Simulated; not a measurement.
Two structures of C₂H₇AlO₂, closed shell, reached by relaxing down either side of one saddle point (PBE0-D4/def2-TZVP). Energies are electronic, without zero-point energy. Computed with an electronic-structure code (basis: def2-TZVPP and def2-QZVPP); correlated methods freeze the cores. Extrapolation: Hartree–Fock as exp(−7.88 √X), correlation as X^−2.97. First:

Al1  (0.160, -0.612, -0.049)
O2  (1.647, -0.947, -0.796)
O3  (-0.396, 0.973, 0.128)
C4  (0.062, 2.249, -0.192)
H5  (1.038, 2.238, -0.697)
C6  (-0.911, -2.077, 0.617)
H7  (2.247, -0.291, -1.143)
H8  (-0.649, 2.754, -0.854)
H9  (0.164, 2.856, 0.715)
H10  (-0.494, -2.469, 1.549)
H11  (-0.931, -2.907, -0.095)
H12  (-1.938, -1.766, 0.817)
(Å)

Second:

```
12
angstrom
Al -0.1319 -0.0506 0.1262
O 1.5755 -0.2638 -0.8303
O -0.4736 1.0136 -1.2585
C -0.3040 1.8331 -0.0304
H 2.3872 0.1237 -0.4901
C -0.7612 -1.7368 0.8420
H 1.0962 0.4133 -1.4213
H 0.5127 2.5535 -0.1241
H -1.2277 2.3571 0.2204
H -0.1535 -2.0668 1.6892
H -0.7267 -2.5239 0.0839
H -1.7929 -1.6527 1.1932
```

Problem. Which bonds change from the first to the second?

Solution. C₂H₇AlO₂ ([CH3][O][Al]([CH3])[OH]) → C₂H₅AlO ([CH3][Al]1[CH2][O]1) + H₂O (still joined by a long Al–O bond); bonds formed: Al1–C4, O2–H5; bonds broken: C4–H5; bonds weakened to dative contacts: Al1–O2.

Problem. Give the saddle point's structure and its height above each. (To be estimated.)

Solution. The calculation gives: 71.91 kcal/mol above the first and 9.38 kcal/mol above the second (CCSD(T) at an estimated basis limit (MP2 extrapolated from triple and quadruple zeta, plus CCSD(T) − MP2 in triple zeta)).
Al1  (-0.202, -0.173, -0.110)
O2  (1.641, -0.151, -0.588)
O3  (-0.957, 1.070, -1.019)
C4  (-0.060, 1.803, -0.105)
H5  (1.340, 0.862, -0.249)
C6  (-0.803, -1.786, 0.765)
H7  (1.901, -0.146, -1.516)
H8  (0.532, 2.545, -0.656)
H9  (-0.615, 2.336, 0.672)
H10  (-0.130, -2.080, 1.574)
H11  (-0.841, -2.617, 0.054)
H12  (-1.806, -1.662, 1.180)
(Å)

No T1 diagnostic of these runs exceeds 0.014.

Labels in which every atom is bracketed show which atoms are joined, not bond orders.

For scale, one of the runs: CCSD(T)/def2-TZVPP, 264 basis functions, launched by `dft run in.yaml --threads 8 --pin off --events-out ev --progress --plain --max-ram 19148MiB`. The run took 24 s on 8 CPU threads of an Intel Xeon 6975P-C (shared host), with 7.1 GiB of host memory at its peak.
